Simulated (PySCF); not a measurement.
This PySCF input asks for the NMR shieldings of `InChI=1S/C3H11GeN/c1-4-2-3-5/h2-5H2,1H3`; the geometry comes from GFN2-xTB.

```python
import basis_set_exchange as bse
import numpy as np
from pyscf import gto, dft
from pyscf.prop import nmr

atoms = """
C     2.702526   -0.099263   -0.156245
Ge    0.900865    0.356692    0.489604
C    -0.488786   -0.513531   -0.631889
C    -1.884398   -0.547924    0.001129
N    -2.434999    0.747739    0.343773
H     2.832844    0.223123   -1.186389
H     2.862225   -1.173571   -0.116046
H     3.468115    0.378812    0.447413
H     0.739129    1.858690    0.488305
H     0.735044   -0.061218    1.929601
H    -0.170595   -1.536159   -0.845337
H    -0.539936    0.005643   -1.592721
H    -2.585864   -1.029691   -0.688900
H    -1.853698   -1.142792    0.918336
H    -1.861631    1.188257    1.058606
H    -2.428439    1.354139   -0.470650
"""
names = dict.fromkeys(["C", "Ge", "N", "H"], "pcSseg-1")
basis = {el: gto.basis.parse(bse.get_basis(n, elements=[el], fmt="nwchem")) for el, n in names.items()}
mol = gto.M(atom=atoms, basis=basis, charge=0, verbose=0)
mf = dft.RKS(mol, xc="PBE0")
mf.grids.level = 2
mf.grids.alignment = dft.numint.BLKSIZE   # the property module wants whole blocks of grid points
mf.conv_tol = 1e-9
mf.kernel()

calc = nmr.RKS(mf)   # GIAO
C = mf.mo_coeff
Co = C[:, mf.mo_occ > 0]
resp = mf.gen_response(singlet=True, hermi=2)
def vind(x):   # induced exchange potential for any number of trial vectors
    d = np.einsum("pi,xij,qj->xpq", C, 2 * x.reshape(-1, C.shape[1], Co.shape[1]), Co, optimize=True)
    return np.einsum("xpq,pi,qj->xij", resp(d - d.transpose(0, 2, 1)), C, Co, optimize=True).ravel()
mo1, _ = nmr.rhf.solve_mo1(calc, with_cphf=vind)
sigma = calc.kernel(mo1)
for i, s in enumerate(sigma):   # ppm
    print("%2d %-2s %9.2f" % (i, mol.atom_pure_symbol(i), np.trace(s) / 3))
```

Problem. Give the expected output.

Solution. 
```
 0 C     194.41
 1 Ge   1484.13
 2 C     160.83
 3 C     140.83
 4 N     218.13
 5 H      31.50
 6 H      31.47
 7 H      31.43
 8 H      27.65
 9 H      27.94
10 H      30.60
11 H      30.61
12 H      28.47
13 H      28.95
14 H      31.02
15 H      31.38
```

These numbers come from an equivalent density-fitted implementation of the same equations, which agrees with the script to about 0.01 ppm for H and up to a few tenths of a ppm for heavy atoms, so last digits may differ.

Relativistic effects, spin–orbit coupling among them, are left out; they matter for Ge and for the light atoms bonded to it.

Size and cost of the density-fitted run: 164 basis functions, 40 s wall time on 1 thread of an Arm Neoverse N1, shared host; peak memory 0.69 GiB.
